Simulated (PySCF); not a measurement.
States of one metal complex from SC-NEVPT2 in the d shell, PySCF, above the ground state:

```tsv
2S+1	degeneracy	energy / cm⁻¹	f (electric dipole)
4	1	0	–
2	2	17112	–
2	3	18088	–
4	3	20222	0
2	3	25495	–
4	3	28764	0
2	1	34193	–
2	3	36979	–
2	3	37756	–
2	2	39183	–
2	3	43439	–
4	3	43741	0
```

Problem. Which of these complexes, all computed at model or optimised geometries, gave the data?
A. [Cr(H2O)4]3+ (d3, tetrahedral)
B. [VBr5]3- (d3, square pyramidal)
C. VBr2 (d3, linear)
D. [Cr(NCH)6]3+ (d3, octahedral)

Solution. D. [Cr(NCH)6]3+ (d3, octahedral) has 4A2g, then 2Eg at 17112, 2T1g at 18088 cm⁻¹ (NEVPT2). The others: [Cr(H2O)4]3+ (d3, tetrahedral) has 4E (from 4T1), then 4A2 (from 4T1) at 2072, 4B2 (from 4T2) at 4535 cm⁻¹ (NEVPT2); [VBr5]3- (d3, square pyramidal) has 4B1, then 4E at 3503, 4A2 at 8046 cm⁻¹ (NEVPT2); VBr2 (d3, linear) has 4Σg-, then 4Πg at 1863, 4Φg at 3459 cm⁻¹ (NEVPT2).

On [Cr(NCH)6]3+: NEVPT2 lifts 4T2g from 16980 to 20222 cm⁻¹; on the d shell alone it tends to overshoot states that fill the eg-type orbitals. NEVPT2 on the d shell alone tends to put d–d bands too high for such charged or covalently bound ions.

Timing: 4 timed runs behind this (inputs of 3 to 19 atoms) took 11 s to 2 min of wall time each, on one thread of various AMD EPYC, Arm Neoverse and Intel Xeon processors. The hosts were shared, so the times are rough.
